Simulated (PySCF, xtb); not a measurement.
B(H)3(OMe2) (C2H9BO), SMILES B.COC (of its parts, which are bonded in the computed structure), neutral, multiplicity 1.

Harmonic wavenumbers (cm⁻¹) from GFN2-xTB run with xtb at its own minimum, in rising order: 169, 216, 217, 328, 339, 402, 490, 875, 891, 942, 1054, 1101, 1136, 1146, 1161, 1209, 1241, 1250, 1396, 1408, 1452, 1462, 1466, 1474, 2443, 2509, 2513, 2947, 2948, 2958, 2961, 3046, 3047.

Problem. What does r2SCAN-D4/def2-SVP (PySCF) give at its own minimum? (Estimate from the structure and the level; the computed values follow.)

Solution. 155, 214, 216, 292, 350, 399, 563, 912, 915, 931, 1079, 1148, 1151, 1157, 1173, 1196, 1203, 1261, 1424, 1444, 1447, 1463, 1471, 1480, 2427, 2515, 2550, 3030, 3036, 3138, 3140, 3205, 3205. Paired by order, the mean absolute difference is 42 cm⁻¹ and the zero-point energies are 68.9 and 70.5 kcal/mol.
